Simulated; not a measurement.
Reaction (formal exchange of groups at a Ge–C bond): `C=[C](S)[GeH3]` + `BO[SiH3]` → `BO[SiH2][GeH3]` + `C=CS`

Program: an electronic-structure code. Geometries: PBE0-D4/def2-TZVP. ΔE: electronic, gas phase. CCSD(T)/CBS is the MP2 limit (def2-TZVPP, def2-QZVPP) plus CCSD(T) − MP2 in def2-TZVPP, frozen cores. This one scheme is used for every species. Functionals use def2-TZVPP. For Ge outer-core shells are correlated without core-valence functions, which leaves a few kJ/mol of doubt a bond. Scalar relativity is left out up to krypton. One conformer a species, not always the lowest.

Question: Is it downhill or uphill in electronic energy at CCSD(T)/CBS, and by how much? (Best estimate.)

Answer: Computed: Downhill: ΔE = -18.5 kJ/mol.

Question: What do these levels give: PBE-D4, ωB97X-V, CCSD/def2-TZVPP, CCSD(T)/def2-TZVPP, HF/def2-QZVPP, MP2/CBS(def2)? (An estimate is asked.)

Answer: The calculation gave: PBE-D4 -33.0, ωB97X-V -22.8, CCSD/def2-TZVPP -18.0, CCSD(T)/def2-TZVPP -16.8, HF/def2-QZVPP -16.0, MP2/CBS(def2) -10.6 kJ/mol.

Largest T1 diagnostic among the species: 0.013.

Wall-clock times of runs on species here (7 to 11 atoms): PBE-D4/def2-TZVPP single point (4 runs), 0.7 to 2.8 s each; CCSD(T)/def2-QZVPP single point, 5.6 min. They ran on 4 threads of various Arm Neoverse and Intel Xeon processors. The hosts were shared with other jobs. The program was a development build.
